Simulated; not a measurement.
Reactions of CH6BrGaO2Si (`C[O][Ga]([Br])[O][SiH3]`).

Gas-phase electronic energies from the program, PBE0-D4/def2-TZVP geometries. CCSD(T)/CBS adds triple-zeta CCSD(T) − MP2 to the extrapolated MP2 energy (def2 sets, frozen cores). This one scheme is used for every species. DFT in def2-TZVPP. B3LYP here is the variant with VWN-RPA as its local correlation; programs differ in this. Elements past krypton have def2 core potentials. For Br, Ga, Ge, In, Te outer-core shells are correlated without core-valence functions, which leaves a few kJ/mol of doubt a bond. Scalar relativity is left out up to krypton. One conformer a species, not always the lowest.

```csv
reaction,CCSD(T)/CBS(def2) (kJ/mol)
`C[O][Ga]([Br])[O][SiH3]` + `C=C(F)O[SiH3]` → `C=C(F)O[SiH2]C` + `[OH][Ga]([Br])[O][SiH3]`,-112
`C[O][Ga]([Br])[O][SiH3]` + `CCCC(C)C` → `CCCCC(C)C` + `[OH][Ga]([Br])[O][SiH3]`,-63
`C[O][Ga]([Br])[O][SiH3]` + `OCCO` → `OCCO[SiH3]` + `C[O][Ga]([OH])[Br]`,?
`C[O][Ga]([Br])[O][SiH3]` + `CC(C)Br` → `[SiH3][O][Ga]([Br])[Br]` + `COC(C)C`,-49
`C[O][Ga]([Br])[O][SiH3]` + `[CH3][In]([OH])[F]` → `[CH3][In]([F])[O][SiH3]` + `C[O][Ga]([OH])[Br]`,-9
`C[O][Ga]([Br])[O][SiH3]` + `FC[TeH]` → `FC([SiH3])[TeH]` + `C[O][Ga]([OH])[Br]`,110
`C[O][Ga]([Br])[O][SiH3]` + `C=C=CC` → `[SiH3][O][GaH][Br]` + `C=C=C(C)OC`,118
`C[O][Ga]([Br])[O][SiH3]` + `N=C=O` → `O=C=N[SiH3]` + `C[O][Ga]([OH])[Br]`,?
`C[O][Ga]([Br])[O][SiH3]` + H₂S → `C[O][Ga]([SH])[Br]` + silanol,-24
`C[O][Ga]([Br])[O][SiH3]` + `[F][GeH]([SH])[Cl]` → `C[O][Ga]([SH])[O][SiH3]` + `[F][GeH]([Cl])[Br]`,?
```

(1) Fill in the missing values. (Estimate.)

Largest T1 diagnostic: 0.018, for `N=C=O`.

Results:

(1) Computed: `C[O][Ga]([Br])[O][SiH3]` + `OCCO` → `OCCO[SiH3]` + `C[O][Ga]([OH])[Br]`: +9.5 kJ/mol; `C[O][Ga]([Br])[O][SiH3]` + `N=C=O` → `O=C=N[SiH3]` + `C[O][Ga]([OH])[Br]`: +12.1 kJ/mol; `C[O][Ga]([Br])[O][SiH3]` + `[F][GeH]([SH])[Cl]` → `C[O][Ga]([SH])[O][SiH3]` + `[F][GeH]([Cl])[Br]`: +8.1 kJ/mol.

Wall-clock times of runs on species here (3 to 23 atoms): PBE0-D4/def2-TZVPP single point (27 runs), 0.25 to 12 s each on 2 to 4 threads, plus one NVIDIA H100 GPU for 5 of the runs; PBE0-D4/def2-TZVP vibrational analysis (18 runs), 2.9 s to 9.2 min each on 2 to 4 threads, plus one NVIDIA H100 GPU for 5 of the runs. They ran on various AMD EPYC, Arm Neoverse and Intel Xeon processors (where recorded). Some hosts and some GPUs were shared with other jobs. The program was a development build.
